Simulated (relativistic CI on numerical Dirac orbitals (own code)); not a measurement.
# Ra30+: sensitivity of the levels to the model

Base calculation: Dirac-Coulomb-Breit CI, KLI orbitals optimised for each configuration, model QED, unscaled Slater integrals.

CI space (outside the closed core [Ar] 3d10): 4s²4p⁶4d¹⁰4f¹², 4s²4p⁶4d¹⁰4f¹¹5s, 4s²4p⁶4d⁹4f¹³, 4s²4p⁶4d¹⁰4f¹⁰5s², 4s²4p⁶4d¹⁰4f¹¹5p, 4s²4p⁶4d¹⁰4f¹⁰5s5p, 4s²4p⁶4d⁸4f¹⁴, 4s²4p⁶4d¹⁰4f¹⁰5p², 4s²4p⁶4d¹⁰4f¹¹5d, 4s²4p⁶4d¹⁰4f¹⁰5s5d, 4s²4p⁵4d¹⁰4f¹³, 4s²4p⁶4d⁹4f¹¹5s², 4s²4p⁶4d⁹4f¹²5s, 4s²4p⁶4d¹⁰4f¹¹5f, 4s²4p⁶4d¹⁰4f¹¹6s, 4s4p⁶4d¹⁰4f¹³, 4s²4p⁶4d⁹4f¹²5p, 4s²4p⁴4d¹⁰4f¹⁴, 4s²4p⁶4d⁸4f¹³5s, 4s²4p⁶4d¹⁰4f¹¹6p, 4s²4p⁶4d¹⁰4f¹¹5g, 4s²4p⁶4d¹⁰4f¹¹6d, 4s²4p⁵4d⁹4f¹⁴, 4s²4p⁶4d¹⁰4f¹¹7s, 4s²4p⁶4d⁸4f¹³5d, 4s²4p⁵4d¹⁰4f¹²5s, 4p⁶4d¹⁰4f¹⁴, 4s4p⁶4d⁹4f¹⁴, 4s4p⁶4d¹⁰4f¹²5s, 4s²4p⁴4d¹⁰4f¹³5s, 4s4p⁵4d¹⁰4f¹⁴, 4s4p⁵4d¹⁰4f¹³5s, 4s4p⁶4d¹⁰4f¹²6s. Levels of other configurations are missing.

Variants: (1) valence Slater integrals scaled by 0.9; (2) Breit term removed; (3) QED terms removed. Shifts of the energy above 4s²4p⁶4d¹⁰4f¹² ³H6, in cm⁻¹, for the lowest level and the first level of each name with at least 55 % of one term (blank where a level changes its place among those of its configuration and J or its character, or is not in the variant):

```csv
Level,Base,Δ(1),Δ(2),Δ(3)
4s²4p⁶4d¹⁰4f¹² ³H6,0,0,0,0
4s²4p⁶4d¹⁰4f¹² ³F4,11789,-1193,-1065,+10
4s²4p⁶4d¹⁰4f¹² ³H5,65428,+222,+2013,-251
4s²4p⁶4d¹⁰4f¹² ³F3,82271,-1258,+1113,-251
4s²4p⁶4d¹⁰4f¹² ³P0,112635,-9522,-2247,-40
4s²4p⁶4d¹⁰4f¹² ³P2,118566,-4610,+992,-257
4s²4p⁶4d¹⁰4f¹² ¹I6,133510,-6945,+2933,-241
4s²4p⁶4d¹⁰4f¹² ³H4,141490,-399,+4345,-508
4s²4p⁶4d¹⁰4f¹² ³P1,144507,-7197,-24,-252
4s²4p⁶4d¹⁰4f¹² ¹S0,271544,-13602,+1763,-464
4s²4p⁶4d¹⁰4f¹¹5s ⁵I°8,1085290,+6000,-6131,-6700
4s²4p⁶4d¹⁰4f¹¹5s ⁵I°7,1153769,+5645,-4457,-6919
4s²4p⁶4d¹⁰4f¹¹5s ³K°8,1203626,+285,-3585,-6911
4s²4p⁶4d¹⁰4f¹¹5s ³P°0,1223666,-407,-6844,-6926
4s²4p⁶4d¹⁰4f¹¹5s ⁵D°4,1240060,-1832,-6431,-6941
4s²4p⁶4d¹⁰4f¹¹5s ³L°9,1247197,-3955,-2279,-6922
```

At this charge energies of transitions that change n are usually good to better than 1 %, and those within a shell (Δn = 0) to a few per cent. Terms inside the open d or f shell come out 10 to 20 % too wide with unscaled integrals.

Ionisation energy from the two ground configurations alone: base 1133.96 eV; valence Slater integrals scaled by 0.9 1134.5 eV. The NIST ASD value (theoretical) is 1110 eV. The gap of more than 2 % comes from missing correlation, or from a tabulated value that is itself an estimate.

LS names give the leading component of a level, which can be under half, so a name can repeat, a term be missing and a line seem to break the LS rules.

Time and hardware: 4 timed runs behind this needed 13 to 16 s of wall time each, on one thread (processor not recorded).
